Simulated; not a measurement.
All-electron atom: the neptunium ion Np+ in [Rn] 5f4 6d1 7s1 (the NIST ground configuration). Calculated with a radial shooting solver on a logarithmic mesh with Libxc functionals: Dirac Kohn-Sham, HCTH/407, spin-unpolarised, spherical densities, finite nucleus; open shells fill j = l - 1/2 first; Fermi nuclear charge, rms radius 5.7436 fm.

Unscreened Slater integrals over Kohn-Sham orbitals (hartree). Large and small components are both included. Empty in this configuration: 5f7/2.

| integral | value |
|---|---|
| F0(6d3/2,6d3/2) | 0.31933 |
| F2(6d3/2,6d3/2) | 0.16565 |
| F0(6d3/2,7s1/2) | 0.26590 |
| G2(6d3/2,7s1/2) | 0.098026 |
| F0(6d3/2,5f5/2) | 0.39641 |
| F2(6d3/2,5f5/2) | 0.13340 |
| G1(6d3/2,5f5/2) | 0.087016 |
| G3(6d3/2,5f5/2) | 0.062488 |
| F0(6d3/2,6p3/2) | 0.37656 |
| F2(6d3/2,6p3/2) | 0.17792 |
| G1(6d3/2,6p3/2) | 0.20000 |
| G3(6d3/2,6p3/2) | 0.12427 |
| F0(6d3/2,5f7/2) | 0.39440 |
| F2(6d3/2,5f7/2) | 0.13604 |
| G3(6d3/2,5f7/2) | 0.066075 |
| G5(6d3/2,5f7/2) | 0.048758 |
| F0(7s1/2,7s1/2) | 0.23846 |
| F0(7s1/2,5f5/2) | 0.30064 |
| G3(7s1/2,5f5/2) | 0.020257 |
| F0(7s1/2,6p3/2) | 0.29120 |
| G1(7s1/2,6p3/2) | 0.034011 |
| F0(7s1/2,5f7/2) | 0.29971 |
| G3(7s1/2,5f7/2) | 0.021685 |
| F0(5f5/2,5f5/2) | 0.67115 |
| F2(5f5/2,5f5/2) | 0.32802 |
| F4(5f5/2,5f5/2) | 0.21201 |
| F0(5f5/2,6p3/2) | 0.54567 |
| F2(5f5/2,6p3/2) | 0.24333 |
| G2(5f5/2,6p3/2) | 0.16607 |
| G4(5f5/2,6p3/2) | 0.12136 |
| F0(5f5/2,5f7/2) | 0.66124 |
| F2(5f5/2,5f7/2) | 0.32249 |
| F4(5f5/2,5f7/2) | 0.20821 |
| G2(5f5/2,5f7/2) | 0.32213 |
| G4(5f5/2,5f7/2) | 0.20802 |
| G6(5f5/2,5f7/2) | 0.15185 |
| F0(6p3/2,6p3/2) | 0.48873 |
| F2(6p3/2,6p3/2) | 0.26701 |
| F0(6p3/2,5f7/2) | 0.54067 |
| F2(6p3/2,5f7/2) | 0.24425 |
| G2(6p3/2,5f7/2) | 0.17115 |
| G4(6p3/2,5f7/2) | 0.12435 |
| F0(5f7/2,5f7/2) | 0.65171 |
| F2(5f7/2,5f7/2) | 0.31739 |
| F4(5f7/2,5f7/2) | 0.20476 |
| F6(5f7/2,5f7/2) | 0.14940 |

The run behind this took 0.21 s of wall time on one thread (processor not recorded).
